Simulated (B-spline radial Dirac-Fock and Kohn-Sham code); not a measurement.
**X-ray form factors of radium in several charge states**

Model: Dirac-Fock densities. Program: a radial atomic solver.

Configurations: Ra⁴³⁺ [Kr] 4d9; Ra⁴⁴⁺ [Kr] 4d8; Ra⁴⁵⁺ [Kr] 4d7; Ra⁴⁷⁺ [Kr] 4d5; Ra⁴⁸⁺ [Kr] 4d4. The first column is f₀ of Ra⁴³⁺, the others are differences from it.

```
s (Å⁻¹)   Ra⁴³⁺  Δ Ra⁴⁴⁺  Δ Ra⁴⁵⁺  Δ Ra⁴⁷⁺  Δ Ra⁴⁸⁺
      0  45.000   -1.000   -2.000   -4.000   -5.000
    0.1  44.802   -0.989   -1.978   -3.956   -4.946
    0.2  44.217   -0.955   -1.912   -3.828   -4.787
    0.3  43.269   -0.902   -1.807   -3.621   -4.532
    0.4  41.996   -0.832   -1.667   -3.349   -4.194
    0.5  40.448   -0.748   -1.502   -3.023   -3.791
    0.7  36.763   -0.559   -1.125   -2.282   -2.871
    0.9  32.703   -0.368   -0.746   -1.528   -1.934
    1.1  28.719   -0.204   -0.418   -0.872   -1.114
    1.4  23.550   -0.040   -0.087   -0.200   -0.267
```

Values without a named source are computed, but for edge energies of neutral atoms, which are taken from tables.
